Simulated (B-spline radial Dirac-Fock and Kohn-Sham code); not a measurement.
**Rn⁸⁺: eigenvalues, ΔSCF and the reference**

System: Rn⁸⁺ in the configuration [Xe] 4f14 5d10.

The density-functional columns are spherical, spin-unpolarised Dirac-Kohn-Sham results without Breit or QED terms: −ε is minus the orbital energy of the initial state and ΔSCF the difference of two total energies. The reference in the last column comes from ΔSCF Dirac-Fock with Breit, self-energy and vacuum polarisation, finite nucleus, configuration average. All numbers are from an atomic code on a B-spline grid, in eV; a selection of levels is shown. For the 1s level of heavy atoms much of the gap between ΔSCF and the reference is the Breit and QED part, -581.7 eV here; for other levels the error of the functional can be larger.

```csv
level,LDA −ε,LDA ΔSCF,Dirac-Fock
K (1s),98387.1,99082.2,98508.6
L1 (2s),17987.8,18122.5,18170.4
L2 (2p1/2),17326.0,17500.3,17445.8
L3 (2p3/2),14578.3,14719.6,14726.8
M1 (3s),4489.5,4532.8,4597.7
M2 (3p1/2),4186.1,4232.7,4272.5
M3 (3p3/2),3564.7,3606.0,3651.5
M4 (3d3/2),3066.3,3115.4,3129.5
M5 (3d5/2),2936.1,2983.3,3001.5
N1 (4s),1148.6,1170.3,1212.4
N2 (4p1/2),1014.4,1036.1,1068.9
N3 (4p3/2),857.9,878.3,911.4
N4 (4d3/2),639.3,659.5,679.1
N5 (4d5/2),610.1,630.0,649.8
N6 (4f5/2),324.3,344.4,344.0
N7 (4f7/2),317.3,337.1,337.2
O1 (5s),303.7,316.4,327.2
O2 (5p1/2),254.6,266.9,273.3
O3 (5p3/2),221.1,232.6,240.3
O4 (5d3/2),149.6,160.0,158.6
O5 (5d5/2),144.8,155.0,153.9
```

For the outermost level NIST gives 154 ± 2.2 eV (theoretical); the differences from it are LDA −ε -9.19, LDA ΔSCF +1.02, Dirac-Fock -0.09 eV.

Values without a named source are computed, but for edge energies of neutral atoms, which are taken from tables.
